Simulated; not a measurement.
Values are calculated unless marked as measured or tabulated.
Species: Db+. Configuration: [Rn] 5f14 6d2 7s2. Level of theory: Dirac Kohn-Sham, revPBE, spin-unpolarised, spherical densities, finite nucleus; open shells fill j = l - 1/2 first; Fermi nuclear charge, rms radius 5.96 fm (estimated from 0.836 A^(1/3) + 0.57 fm) (a radial shooting solver on a logarithmic mesh with Libxc functionals).

Radial electron density D(r) = 4 pi r^2 rho(r):

r (bohr)  D(r) (e/bohr)
0.001674          83.47
0.002288          110.0
0.003125          138.2
0.004269          163.0
0.00588           177.6
0.008032          175.9
0.01097           161.9
0.01499           152.6
0.02048           167.7
0.0282            200.7
0.03853           206.4
0.05264           177.9
0.07191           182.0
0.09904           210.3
0.1353            166.6
0.1848            143.7
0.2525            157.6
0.345             93.00
0.4751            60.52
0.649             56.03
0.8867            34.34
1.211             17.97
1.655             7.662
2.279             2.936
3.113             1.263
4.253            0.3486
5.811           0.04177
7.939          0.001513

D(r) has 5 maxima, at r = 0.00663, 0.0344, 0.0982, 0.235, 0.536 bohr, and minima at 0.0149, 0.0603, 0.171, 0.475 bohr, inside which lie 2.17, 10.67, 30.39, 63.74 electrons.

The run behind this took 0.29 s of wall time on one thread (processor not recorded).
